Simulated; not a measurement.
Correlation energies from several functionals, in hartree. Species: Fr [Rn] 7s1; F5+ [He] 2s2. Calculated with a radial shooting solver on a logarithmic mesh with Libxc functionals: non-relativistic Kohn-Sham, r2SCAN, spin-polarised, spherical densities, point nucleus; meta-GGA in the generalised Kohn-Sham scheme. Every spin shell is full or empty, so the densities are truly spherical. Functionals are evaluated on that one density, not self-consistently.

| functional | Fr | F5+ |
|---|---|---|
| PW92 | -9.0772 | -0.32138 |
| VWN5 | -9.1130 | -0.32289 |
| PZ | -9.0878 | -0.32073 |
| Wigner | -4.6658 | -0.20873 |
| Chachiyo | -8.9806 | -0.31549 |
| PBE | -5.3699 | -0.10282 |
| PBEsol | -6.0043 | -0.12738 |
| LYP | -4.7025 | -0.12653 |
| PW91 | -5.7571 | -0.12030 |
| AM05 | -8.5635 | -0.28210 |
| OP (B88) | -4.6123 | -0.13846 |
| TPSS | -5.3660 | -0.10470 |
| revTPSS | -5.4116 | -0.10912 |
| SCAN | -5.3937 | -0.10482 |
| Tao-Mo | -5.2502 | -0.081057 |

Run times: of two timed runs behind this, the shorter took 0.07 s of wall time and the longer 0.29 s, on one thread (processor not recorded).
